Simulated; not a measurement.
## Energy profile

The step: CH₆F₂Si₂ ([CH3][SiH2][SiH]([F])[F]) → CH₆Si ([CH3][SiH3]) + SiF₂; bonds formed: Si1–H3; bonds broken: Si1–Si2, Si2–H3 (atoms numbered as in the saddle structure below).

| atom | x (Å) | y (Å) | z (Å) |
| --- | --- | --- | --- |
| Si1 | -0.4672 | -0.7428 | -0.3086 |
| Si2 | 0.6544 | 1.0417 | -1.3767 |
| H3 | 1.2267 | -0.3692 | -0.5763 |
| F4 | 1.4917 | 2.0521 | -0.4570 |
| F5 | 1.5538 | 0.8425 | -2.6854 |
| H6 | 0.0240 | -2.1519 | -0.3228 |
| H7 | -1.7850 | -0.8148 | -1.0079 |
| C8 | -0.6395 | -0.0563 | 1.4166 |
| H9 | -1.1446 | 0.9096 | 1.4170 |
| H10 | 0.3294 | 0.0490 | 1.9054 |
| H11 | -1.2437 | -0.7601 | 1.9957 |

Electronic energies by CCSD(T) at an estimated basis limit (MP2 extrapolated from triple and quadruple zeta, plus CCSD(T) − MP2 in triple zeta), on PBE0-D4/def2-TZVP structures; CH6F2Si2, closed shell; no counterpoise correction. Computed with an electronic-structure code (basis: def2-TZVPP and def2-QZVPP); correlated methods freeze the cores. Extrapolation: Hartree–Fock as exp(−7.88 √X), correlation as X^−2.97.

**Question.** Give the profile in kJ/mol, counted from the start structure. (An estimate is asked for; the value comes from the calculation.)

**Answer.** The calculation gives:
```
                                                                                                                                   point  kJ/mol
                                                                                                                         start structure     0.0
                                                                                                                                  saddle   236.3
                                                                                                                           end structure   122.6
separated: CH6Si (linked as [CH3][SiH3]; Si1, H3, H6, H7, C8, H9, H10, H11; singlet) + SiF2 (linked as [F][Si][F]; Si2, F4, F5; singlet)   129.0
```

T1 diagnostic: at most 0.015. The restricted Hartree–Fock reference is unstable towards an unrestricted one at one or more of these structures.

Losses and insertions of silylenes and their heavier kin drive the gas-phase chemistry of silicon and germanium vapour deposition.

For scale, one of the runs: CCSD(T)/def2-TZVPP, 261 basis functions, launched by `dft run in.yaml --threads 8 --pin off --events-out ev --progress --plain --max-ram 19148MiB`. Hardware: 8 CPU threads of an Intel Xeon Platinum 8488C, shared host. Wall time 84 s; peak host memory 6.2 GiB.
